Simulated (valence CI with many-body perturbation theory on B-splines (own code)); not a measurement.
# Forbidden lines of Bk47+

Level of theory: relativistic CI+MBPT: four valence electrons over a frozen Dirac-Fock core [Kr] 4d10, a basis of 7 s, 7 p, 7 d, 7 f, 4 g, 2 h functions for each j, with the one-electron correlation potential Σ1 (screened to all orders), the two-electron term Σ2, the three-electron term Σ3, Breit, model QED; selected single and double excitations, second order for the rest, scaled by the run's own slope (own B-spline code, finite nucleus).

The last digits are not significant, and no measured levels were compared; by estimate large intervals hold to a few tenths of a per cent, small ones and those within an open d or f shell to about a per cent. The list stops below the first excitations out of the core.

Lines 51 to 100 of 120 in falling wavelength, among levels below 2162200 cm⁻¹, chosen from the decays that carry over 1 % of a level's rate. Wavelengths and rates use the calculated energies. Weak lines are less certain than strong ones. Lines between different terms over intervals too small for the method are left out, as are lines whose strength nearly cancels.

Levels are named by their leading jj configuration (3d3/2^4 stands for four electrons in 3d with j = 3/2), which in mixed levels can hold well under half, so a name can repeat and another be missing. Letters in brackets count levels of one name in rising energy.

| λ vac (nm) | Upper | Lower | Type | A (s⁻¹) | Branch % |
| --- | --- | --- | --- | --- | --- |
| 75.09 | (4f5/2^3 4f7/2) J=2 [a] | (4f5/2^4) J=2 | M1 | 3.23e+04 | 99.8 |
| 74.32 | (4f5/2^2 4f7/2^2) J=7 [a] | (4f5/2^3 4f7/2) J=6 [a] | M1 | 4.80e+04 | 62.6 |
| 73.89 | (4f5/2^2 4f7/2^2) J=4 [b] | (4f5/2^3 4f7/2) J=5 [b] | M1 | 6.92e+03 | 10.0 |
| 73.22 | (4f5/2^3 4f7/2) J=5 [c] | (4f5/2^3 4f7/2) J=6 [a] | M1 | 1.05e+03 | 7.6 |
| 73.17 | (4f5/2^2 4f7/2^2) J=8 [a] | (4f5/2^3 4f7/2) J=7 | M1 | 2.11e+04 | 31.8 |
| 71.86 | (4f5/2^3 4f7/2) J=3 [b] | (4f5/2^4) J=2 | M1 | 7.27e+04 | 93.2 |
| 71.73 | (4f5/2^2 4f7/2^2) J=2 [a] | (4f5/2^3 4f7/2) J=3 [b] | M1 | 2.24e+04 | 18.3 |
| 70.99 | (4f5/2^2 4f7/2^2) J=4 [a] | (4f5/2^3 4f7/2) J=3 [a] | M1 | 3.28e+04 | 20.9 |
| 70.96 | (4f5/2^2 4f7/2^2) J=1 [a] | (4f5/2^3 4f7/2) J=2 [b] | M1 | 3.98e+04 | 48.3 |
| 70.67 | (4f5/2^3 4f7/2) J=2 [c] | (4f5/2^3 4f7/2) J=1 [a] | M1 | 2.17e+02 | 1.1 |
| 70.67 | (4f5/2^2 4f7/2^2) J=5 [b] | (4f5/2^3 4f7/2) J=5 [b] | M1 | 2.71e+04 | 48.7 |
| 70.42 | (4f5/2^2 4f7/2^2) J=3 [a] | (4f5/2^3 4f7/2) J=3 [b] | M1 | 1.60e+03 | 1.5 |
| 69.16 | (4f5/2^2 4f7/2^2) J=6 [b] | (4f5/2^3 4f7/2) J=5 [b] | M1 | 2.21e+04 | 49.8 |
| 68.38 | (4f5/2^2 4f7/2^2) J=2 [b] | (4f5/2^3 4f7/2) J=2 [b] | M1 | 5.52e+04 | 58.4 |
| 67.58 | (4f5/2^2 4f7/2^2) J=3 [a] | (4f5/2^3 4f7/2) J=2 [a] | M1 | 6.03e+04 | 54.9 |
| 67.42 | (4f5/2^3 4f7/2) J=5 [c] | (4f5/2^3 4f7/2) J=4 [a] | M1 | 4.31e+03 | 31.4 |
| 67.29 | (4f5/2^2 4f7/2^2) J=2 [a] | (4f5/2^3 4f7/2) J=3 [a] | M1 | 2.24e+04 | 18.2 |
| 67.03 | (4f5/2^3 4f7/2) J=2 [b] | (4f5/2^4) J=2 | M1 | 1.26e+04 | 98.6 |
| 66.14 | (4f5/2^2 4f7/2^2) J=3 [a] | (4f5/2^3 4f7/2) J=3 [a] | M1 | 3.57e+04 | 32.5 |
| 65.26 | (4f5/2^3 4f7/2) J=3 [c] | (4f5/2^3 4f7/2) J=4 [a] | M1 | 3.05e+02 | 2.6 |
| 65.14 | (4f5/2^2 4f7/2^2) J=6 [a] | (4f5/2^3 4f7/2) J=5 [a] | M1 | 1.24e+05 | 92.2 |
| 64.48 | (4f5/2^3 4f7/2) J=4 [a] | (4f5/2^4) J=4 | M1 | 6.30e+04 | 99.5 |
| 64.43 | (4f5/2^3 4f7/2) J=4 [c] | (4f5/2^3 4f7/2) J=5 [a] | M1 | 3.09e+02 | 1.7 |
| 63.99 | (4f5/2^2 4f7/2^2) J=2 [b] | (4f5/2^3 4f7/2) J=3 [b] | M1 | 1.08e+04 | 11.4 |
| 63.37 | (4f5/2^2 4f7/2^2) J=5 [a] | (4f5/2^3 4f7/2) J=6 [a] | M1 | 3.96e+03 | 3.6 |
| 61.69 | (4f5/2^2 4f7/2^2) J=2 [a] | (4f5/2^3 4f7/2) J=1 [a] | M1 | 7.61e+04 | 62.1 |
| 61.63 | (4f5/2^2 4f7/2^2) J=2 [b] | (4f5/2^3 4f7/2) J=2 [a] | M1 | 2.69e+04 | 28.4 |
| 61.31 | (4f5/2^2 4f7/2^2) J=2 [c] | (4f5/2^3 4f7/2) J=2 [b] | M1 | 8.82e+03 | 7.3 |
| 61.31 | (4f5/2^2 4f7/2^2) J=9 | (4f5/2^3 4f7/2) J=8 | M1 | 5.26e+04 | 99.6 |
| 60.94 | (4f5/2^2 4f7/2^2) J=4 [b] | (4f5/2^3 4f7/2) J=3 [b] | M1 | 1.79e+04 | 25.8 |
| 60.83 | (4f5/2^2 4f7/2^2) J=4 [a] | (4f5/2^3 4f7/2) J=4 [a] | M1 | 8.78e+04 | 56.0 |
| 60.58 | (4f5/2^3 4f7/2) J=6 [b] | (4f5/2^3 4f7/2) J=5 [a] | M1 | 9.90e+03 | 68.1 |
| 58.98 | (4f5/2^2 4f7/2^2) J=5 [a] | (4f5/2^3 4f7/2) J=4 [a] | M1 | 6.77e+04 | 61.8 |
| 58.06 | (4f5/2^2 4f7/2^2) J=8 [b] | (4f5/2^3 4f7/2) J=7 | M1 | 2.64e+04 | 96.3 |
| 57.76 | (4f5/2^2 4f7/2^2) J=2 [c] | (4f5/2^3 4f7/2) J=3 [b] | M1 | 2.52e+04 | 20.8 |
| 57.71 | (4f5/2^2 4f7/2^2) J=4 [b] | (4f5/2^3 4f7/2) J=3 [a] | M1 | 2.36e+04 | 34.0 |
| 57.59 | (4f5/2^2 4f7/2^2) J=1 [a] | (4f5/2^3 4f7/2) J=1 [a] | M1 | 4.20e+04 | 50.9 |
| 57.23 | (4f5/2^2 4f7/2^2) J=3 [a] | (4f5/2^3 4f7/2) J=4 [a] | M1 | 4.57e+03 | 4.2 |
| 57.20 | (4f5/2^2 4f7/2^2) J=3 [b] | (4f5/2^3 4f7/2) J=2 [b] | M1 | 8.54e+03 | 18.2 |
| 56.22 | (4f5/2^3 4f7/2) J=5 [c] | (4f5/2^3 4f7/2) J=5 [a] | M1 | 2.73e+03 | 19.9 |
| 55.99 | (4f5/2^3 4f7/2) J=3 [a] | (4f5/2^4) J=4 | M1 | 2.16e+04 | 82.8 |
| 55.83 | (4f5/2^2 4f7/2^2) J=2 [c] | (4f5/2^3 4f7/2) J=2 [a] | M1 | 3.72e+04 | 30.9 |
| 54.85 | (4f5/2^2 4f7/2^2) J=2 [c] | (4f5/2^3 4f7/2) J=3 [a] | M1 | 3.26e+04 | 27.0 |
| 54.10 | (4f5/2^2 4f7/2^2) J=3 [b] | (4f5/2^3 4f7/2) J=3 [b] | M1 | 7.50e+03 | 16.0 |
| 54.06 | (4f5/2^2 4f7/2^2) J=6 [b] | (4f5/2^3 4f7/2) J=7 | M1 | 6.45e+02 | 1.5 |
| 53.24 | (4f5/2^3 4f7/2) J=3 [b] | (4f5/2^4) J=4 | M1 | 5.21e+03 | 6.7 |
| 52.80 | (4f5/2^2 4f7/2^2) J=7 [b] | (4f5/2^3 4f7/2) J=8 | M1 | 1.76e+04 | 46.5 |
| 52.40 | (4f5/2^2 4f7/2^2) J=3 [b] | (4f5/2^3 4f7/2) J=2 [a] | M1 | 9.98e+03 | 21.3 |
| 52.29 | (4f5/2^2 4f7/2^2) J=5 [b] | (4f5/2^3 4f7/2) J=6 [a] | M1 | 2.24e+04 | 40.4 |
| 52.25 | (4f5/2^2 4f7/2^2) J=0 [a] | (4f5/2^3 4f7/2) J=1 [a] | M1 | 2.55e+04 | 89.4 |

The calculation behind this took 2.9 min of wall time on one thread of Intel Xeon at 2.3 GHz. The host was shared, so the time is rough.
